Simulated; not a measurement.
Reactions of CH8S2Si2, SMILES `CSS[SiH2][SiH3]`.

Calculated with an electronic-structure code (gas phase, PBE0-D4/def2-TZVP geometries, no zero-point term in ΔE). CCSD(T)/CBS adds triple-zeta CCSD(T) − MP2 to the extrapolated MP2 energy (def2 sets, frozen cores). This one scheme is used for every species, atoms too. Open shells (•) are unrestricted, without spin–orbit coupling. Spin–orbit coupling would lower the free atoms: a little for C, S, Si. One conformer a species, not always the lowest.

| reaction | CCSD(T)/CBS(def2) (eV) |
| --- | --- |
| `CSS[SiH2][SiH3]` → `[SiH3][SiH2]SCS` | 0.27 |
| `CSS[SiH2][SiH3]` + `N=CCl` → `[SiH3]/N=C/Cl` + `CSS[SiH3]` | -0.42 |
| `CSS[SiH2][SiH3]` + CH₄ → `C[SiH2]SSC` + SiH₄ | 0.03 |
| `CSS[SiH2][SiH3]` + H–F → `F[SiH2][SiH3]` + `CSS` | -0.57 |
| `CSS[SiH2][SiH3]` → C• + 8 H• + 2 S• + 2 Si• | ? |
| `CSS[SiH2][SiH3]` → `CSS[SiH3]` + `[SiH2]` | ? |
| `CSS[SiH2][SiH3]` + `CB(C)S` → `C[SiH2]SSC` + `CB([SiH3])S` | 0.16 |
| `CSS[SiH2][SiH3]` + `BNC=C` → `BN(C=C)[SiH2][SiH3]` + `CSS` | ? |
| `CSS[SiH2][SiH3]` + `[SiH3][N]1[CH2][AlH]1` → `[SiH3][SiH2][N]1[CH2][AlH]1` + `CSS[SiH3]` | 0.06 |
| `CSS[SiH2][SiH3]` + `CCNCF` → `FCN[SiH2][SiH3]` + `CCSSC` | -0.09 |

Question: Fill in the missing values. (An estimate is asked.)

Answer: the program gave: `CSS[SiH2][SiH3]` → C• + 8 H• + 2 S• + 2 Si•: +42.26 eV; `CSS[SiH2][SiH3]` → `CSS[SiH3]` + `[SiH2]`: +2.49 eV; `CSS[SiH2][SiH3]` + `BNC=C` → `BN(C=C)[SiH2][SiH3]` + `CSS`: +0.34 eV.

Largest T1 diagnostic: 0.014, for `[SiH3][SiH2][N]1[CH2][AlH]1`.

Wall times of runs on species here (2 to 16 atoms): PBE0-D4/def2-TZVP relaxation (21 runs), 0.76 to 89 s each on 2 to 4 threads, plus one NVIDIA H100 GPU for 2 of the runs; PBE0-D4/def2-TZVP vibrational analysis (18 runs), 0.9 s to 3.4 min each on 2 to 4 threads, plus one NVIDIA H100 GPU for 2 of the runs. They ran on various AMD EPYC, Arm Neoverse and Intel Xeon processors (where recorded). Some hosts and some GPUs were shared with other jobs. The program was a development build.
